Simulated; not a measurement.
Compare A (`[GeH3][SiH]1CN1`) with its isomer B (`[GeH3][CH]1N[SiH2]1`).

Calculated with an electronic-structure code (gas phase, PBE0-D4/def2-TZVP geometries, no zero-point term in ΔE). CCSD(T)/CBS is the MP2 limit (def2-TZVPP, def2-QZVPP) plus CCSD(T) − MP2 in def2-TZVPP, frozen cores. DFT in def2-TZVPP. B3LYP here is the variant with VWN-RPA as its local correlation; programs differ in this. For Ge outer-core shells are correlated without core-valence functions, which leaves a few kJ/mol of doubt a bond. Scalar relativity is left out up to krypton.

(1) Which is lower in electronic energy at CCSD(T)/CBS, and by how much? (Estimate.)

(2) Give E(B) − E(A) in kJ/mol with B2PLYP, r2SCAN-D4, MP2/def2-TZVPP, B3LYP, B3LYP-D4, ωB97M-V, PBE-D4. (An estimate is asked.)

Largest T1 diagnostic: 0.013.

Answers

(1) The program gave: A, by 27.9 kJ/mol.

(2) The program gave: B2PLYP 30.0, r2SCAN-D4 36.1, MP2/def2-TZVPP 22.1, B3LYP 35.4, B3LYP-D4 32.9, ωB97M-V 29.2, PBE-D4 40.5. None reverses the order clearly.

Wall-clock times of runs on species here (11 atoms): PBE-D4/def2-TZVPP single point (2 runs), 2.4 to 2.8 s each; CCSD(T)/def2-TZVPP single point (2 runs), 2.7 to 3 min each. They ran on 4 threads of Arm Neoverse V1 or Arm Neoverse V2. The hosts were shared, so the times are rough. The program was a development build.
